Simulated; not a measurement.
`C[Se][InH2]` + acetylene → `C#C[Se]C` + `[InH3]`  (formal exchange of groups at the Se–In bond)

Isolated molecules relaxed with PBE0-D4/def2-TZVP; ΔE leaves out vibrations. CCSD(T)/CBS adds triple-zeta CCSD(T) − MP2 to the extrapolated MP2 energy (def2 sets, frozen cores). This one scheme is used for every species. DFT in def2-TZVPP. Elements past krypton have def2 core potentials. For In, Se outer-core shells are correlated without core-valence functions, which leaves a few kJ/mol of doubt a bond. Scalar relativity is left out up to krypton.

```json
{"level": "r2SCAN0-D4", "ΔE (kJ/mol)": "145.0"}
{"level": "MP2/CBS(def2)", "ΔE (kJ/mol)": "155.3"}
```

Question: What does CCSD(T)/CBS give? (Best estimate.)

Answer: the program gave: +154.3 kJ/mol. The listed levels differ from it by -9.3, 1.0 kJ/mol.

Largest T1 diagnostic among the species: 0.014.

From PBE to PBE0 (25 % exact exchange), in def2-TZVPP and without D4, ΔE moves by +3.5 kJ/mol. At CCSD(T), def2-SVP lies −9.4 kJ/mol from the extrapolated value and def2-TZVPP −12.1 kJ/mol.

CCSD(T)/CBS has its own doubt, a few kJ/mol and more with outer-core shells, so smaller differences from it don't rank the levels.

Wall times of runs on species here (4 to 8 atoms): PBE0-D4/def2-TZVPP single point (4 runs), 0.4 to 14 s each; PBE0-D4/def2-TZVP vibrational analysis (4 runs), 6 s to 7.5 min each. They ran on 2 to 4 threads of AMD EPYC or Arm Neoverse V1 (where recorded). Some hosts were shared, so the times are rough. The program was a development build.
